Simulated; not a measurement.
Reactions of AlFGeH6Si (`F[SiH2][AlH][GeH3]`).

Calculated with an electronic-structure code (gas phase, PBE0-D4/def2-TZVP geometries, no zero-point term in ΔE). CBS: MP2 limit from def2 TZ/QZ plus the TZ coupled-cluster correction, frozen cores. This one scheme is used for every species. DFT in def2-TZVPP. def2 core potentials past Kr. For Ge, I, In outer-core shells are correlated without core-valence functions, which leaves a few kJ/mol of doubt a bond. Scalar relativity is left out up to krypton. Each species was taken in one conformer, which may not be the lowest.

```json
{"reaction": "`F[SiH2][AlH][GeH3]` + `[SiH3]C1CO1` → `F[SiH2]C1CO1` + `[SiH3][AlH][GeH3]`", "ωB97M-V (kJ/mol)": "-21", "ωB97X-V (kJ/mol)": "-20", "CCSD(T)/CBS(def2) (kJ/mol)": "-21"}
{"reaction": "`F[SiH2][AlH][GeH3]` → `[AlH2][GeH3]` + `F[SiH]`", "ωB97M-V (kJ/mol)": "184", "ωB97X-V (kJ/mol)": "205", "CCSD(T)/CBS(def2) (kJ/mol)": "199"}
{"reaction": "`F[SiH2][AlH][GeH3]` + CH₃OH → `C[O][AlH][GeH3]` + `F[SiH3]`", "ωB97M-V (kJ/mol)": "-153", "ωB97X-V (kJ/mol)": "-146", "CCSD(T)/CBS(def2) (kJ/mol)": "-147"}
{"reaction": "`F[SiH2][AlH][GeH3]` + HCl → `[Cl][AlH][GeH3]` + `F[SiH3]`", "ωB97M-V (kJ/mol)": "-182", "ωB97X-V (kJ/mol)": "-175", "CCSD(T)/CBS(def2) (kJ/mol)": "-177"}
{"reaction": "`F[SiH2][AlH][GeH3]` + `C[N](C)[InH2]` → `C[N]([GeH3])[InH2]` + `[CH3][AlH][SiH2]F`", "ωB97M-V (kJ/mol)": "-49", "ωB97X-V (kJ/mol)": "-46", "CCSD(T)/CBS(def2) (kJ/mol)": "-50"}
{"reaction": "`F[SiH2][AlH][GeH3]` + `OBO` → `OB(O)[SiH2]F` + `[AlH2][GeH3]`", "ωB97M-V (kJ/mol)": "23", "ωB97X-V (kJ/mol)": "25", "CCSD(T)/CBS(def2) (kJ/mol)": "29"}
{"reaction": "`F[SiH2][AlH][GeH3]` + HI → `[GeH3][I]` + `F[SiH2][AlH2]`", "ωB97M-V (kJ/mol)": "-51", "ωB97X-V (kJ/mol)": "-52", "CCSD(T)/CBS(def2) (kJ/mol)": "-48"}
{"reaction": "`F[SiH2][AlH][GeH3]` → `F[SiH]([AlH2])[GeH3]`", "ωB97M-V (kJ/mol)": "14", "ωB97X-V (kJ/mol)": "13", "CCSD(T)/CBS(def2) (kJ/mol)": "16"}
{"reaction": "`F[SiH2][AlH][GeH3]` + `B[SiH2]O` → `B[SiH2]O[SiH2]F` + `[AlH2][GeH3]`", "ωB97M-V (kJ/mol)": "-142", "ωB97X-V (kJ/mol)": "-137", "CCSD(T)/CBS(def2) (kJ/mol)": "-138"}
{"reaction": "`F[SiH2][AlH][GeH3]` + `O=CO` → `O=C[O][GeH3]` + `F[SiH2][AlH2]`", "ωB97M-V (kJ/mol)": "-3", "ωB97X-V (kJ/mol)": "-5", "CCSD(T)/CBS(def2) (kJ/mol)": "1"}
```

Largest T1 diagnostic: 0.017, for `C[N](C)[InH2]`.

Wall times of runs on species here (2 to 12 atoms): PBE0-D4/def2-TZVPP single point (24 runs), 0.2 to 13 s each on 2 to 4 threads, plus one NVIDIA H100 GPU for one of the runs; wB97X-V/def2-TZVPP single point (24 runs), 0.6 to 29 s each on 2 to 4 threads, plus one NVIDIA H100 GPU for one of the runs; PBE0-D4/def2-TZVP relaxation (24 runs), 0.65 s to 1.7 min each on 2 to 4 threads, plus one NVIDIA H100 GPU for one of the runs; PBE0-D4/def2-TZVP vibrational analysis (19 runs), 1.5 s to 7.1 min each on 2 to 4 threads, plus one NVIDIA H100 GPU for one of the runs. They ran on various AMD EPYC, Arm Neoverse and Intel Xeon processors (where recorded). Some hosts and some GPUs were shared with other jobs. The program was a development build.
